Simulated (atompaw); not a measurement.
Building the PAW (atompaw) potential for erbium (Er) (PBE, scalar-relativistic).

atompaw 4.2.0.5 input, output lines left out:

```
Er 68
GGA-PBE scalarrelativistic loggrid 2001 logderivrange -6 5 276
6 6 5 4 0 0
6 0 0
6 1 0
5 2 0
4 3 11
0 0 0
c
c
c
c
c
v
c
c
c
v
v
c
c
v
v
3
2.20 1.60 1.80 2.10
y
3.15
n
n
y
-1.1
n
y
-2.02
n
custom polynom vanderbiltortho besselshape
4 1 troulliermartins
2.20
1.50
1.75
2.20
2.20
1.95
1.15
1.15
```

All-electron outer shells of the reference configuration (PBE, scalar-relativistic, ld1.x):

```json
{"shell": "4d", "level (eV)": "-198.62", "outermost node (bohr)": "0.25", "outermost maximum (bohr)": "0.51"}
{"shell": "5s", "level (eV)": "-81.99", "outermost node (bohr)": "0.60", "outermost maximum (bohr)": "1.10"}
{"shell": "5p", "level (eV)": "-55.37", "outermost node (bohr)": "0.65", "outermost maximum (bohr)": "1.26"}
{"shell": "4f", "level (eV)": "-35.44", "outermost node (bohr)": "–", "outermost maximum (bohr)": "0.51"}
{"shell": "5d", "level (eV)": "-24.98", "outermost node (bohr)": "0.72", "outermost maximum (bohr)": "1.70"}
{"shell": "6s", "level (eV)": "-23.68", "outermost node (bohr)": "1.46", "outermost maximum (bohr)": "2.73"}
{"shell": "6p", "level (eV)": "-17.74", "outermost node (bohr)": "1.71", "outermost maximum (bohr)": "3.26"}
```

Question: Estimate the cutoffs (Ry, on a coarse ladder) from which the occupation-weighted sum of valence levels, in a spherical-Bessel basis at the reference potential, stays within 10 and 1 mRy of its value at 400 Ry.

Answer: 160 Ry and 260 Ry.

Question: What does a ghost test show?

Answer: Ghost states, extra bound levels that the all-electron valence spectrum of the same l lacks: s at -112.5 eV, s at -71.1 eV. A true bound ghost makes a file unfit for plane-wave use.

Question: Is the overlap operator S = 1 + Σ q|β⟩⟨β| positive definite (Bessel basis up to 400 Ry)?

Answer: Yes: its lowest eigenvalue is 0.33 (s channel).

Question: Which valence shell sets the plane-wave cutoff?

Answer: 4f: its level needs 160 Ry to come within 1 mRy, against 21 Ry for 5p.

Time and hardware: the atompaw run behind this took 13 s (wall time) on one thread (processor not recorded).
